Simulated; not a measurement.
Consider the redistribution: `O=C=[N][Ti]([F])([F])[F]` + `C[S][InH2]` → `C[S][Ti]([F])([F])[F]` + `O=C=[N][InH2]`.

Program: an electronic-structure code. Geometries: PBE0-D4/def2-TZVP. ΔE: electronic, gas phase. CBS: MP2 limit from def2 TZ/QZ plus the TZ coupled-cluster correction, frozen cores. Functionals use def2-TZVPP. HSE06 is defined as in plane-wave codes. def2 core potentials past Kr. For In, Ti outer-core shells are correlated without core-valence functions, which leaves a few kJ/mol of doubt a bond. Scalar relativity is left out up to krypton. One conformer a species, not always the lowest.

`O=C=[N][Ti]([F])([F])[F]`:

Cartesian coordinates in Å:
```
O 2.291 0.165 2.182
C 1.451 0.110 1.385
N 0.578 0.054 0.557
Ti -0.765 -0.056 -0.729
F -1.854 -1.352 -0.325
F -0.055 -0.364 -2.288
F -1.647 1.444 -0.782
```

`C[S][InH2]`:

Z-matrix (Å, degrees):
```
C
S 1 1.820
H 1 1.090 2 112.0
H 1 1.090 2 108.9 3 120.6
H 1 1.090 2 108.9 3 -120.6
In 2 2.375 1 103.3 3 -0.6
H 6 1.718 2 113.6 1 0.1
H 6 1.710 2 116.4 1 -180.0
```

`C[S][Ti]([F])([F])[F]`:

Z-matrix (Å, degrees):
```
C
Ti 1 3.054
S 1 1.824 2 47.1
H 1 1.090 2 85.4 3 -124.2
H 1 1.090 2 153.8 3 0.8
H 1 1.090 2 84.9 3 124.8
F 2 1.743 1 143.4 3 0.1
F 2 1.752 1 86.9 3 126.0
F 2 1.752 1 86.9 3 -125.9
```

`O=C=[N][InH2]`:

Cartesian coordinates in Å:
```
O 1.730 0.357 2.258
C 0.880 0.058 1.510
N -0.019 -0.282 0.791
In -0.714 -0.082 -1.123
H -2.161 -0.949 -1.340
H 0.284 0.899 -2.096
```

(1) Is it downhill or uphill in electronic energy at CCSD(T)/CBS, and by how much? (An estimate is asked.)

(2) What do these levels give: PBE, HSE06, LC-ωPBE, MP2/def2-TZVPP, CCSD/def2-TZVPP, MP2/CBS(def2)? (Best estimate.)

(3) What do rigid-rotor, harmonic-oscillator terms from PBE0-D4/def2-TZVP frequencies (298.15 K, 1 bar) make of the CCSD(T)/CBS value? (An estimate is asked.)

Largest T1 diagnostic among the species: 0.024, so the coupled-cluster value is less sure than usual.

Answers

(1) The program gave: Uphill: ΔE = +38.7 kJ/mol.

(2) The calculation gave: PBE 44.6, HSE06 45.9, LC-ωPBE 43.2, MP2/def2-TZVPP 36.6, CCSD/def2-TZVPP 45.0, MP2/CBS(def2) 35.1 kJ/mol.

(3) The program gave: ΔZPE = -1.3 kJ/mol, ΔH = +38.5 kJ/mol, ΔS = 16 J/(mol·K), ΔG = +33.7 kJ/mol. Modes under 50 cm⁻¹ make the entropy rough.

From BLYP to BHLYP (50 % exact exchange), in def2-TZVPP and without D4, ΔE moves by +3.1 kJ/mol. In def2-TZVPP, CCSD(T) changes the Hartree–Fock value by −15.2 kJ/mol (the triples alone add −4.7 kJ/mol) and MP2 changes it by −18.9 kJ/mol. At CCSD(T), def2-SVP lies +13.3 kJ/mol from the extrapolated value and def2-TZVPP +1.5 kJ/mol.

Wall times of runs on species here (6 to 9 atoms): LC-wPBE/def2-TZVPP single point (4 runs), 0.85 to 5.5 s each; PBE0-D4/def2-TZVPP single point (4 runs), 0.8 to 6 s each; CCSD(T)/def2-SVP single point (4 runs), 1.1 to 20 s each; PBE0-D4/def2-TZVP relaxation (4 runs), 21 s to 1.8 min each; PBE0-D4/def2-TZVP vibrational analysis (4 runs), 26 s to 3.7 min each; CCSD(T)/def2-TZVPP single point (4 runs), 11 s to 9.3 min each. They ran on 2 to 4 threads of various AMD EPYC, Arm Neoverse and Intel Xeon processors (where recorded). Some hosts were shared, so the times are rough. The program was a development build.
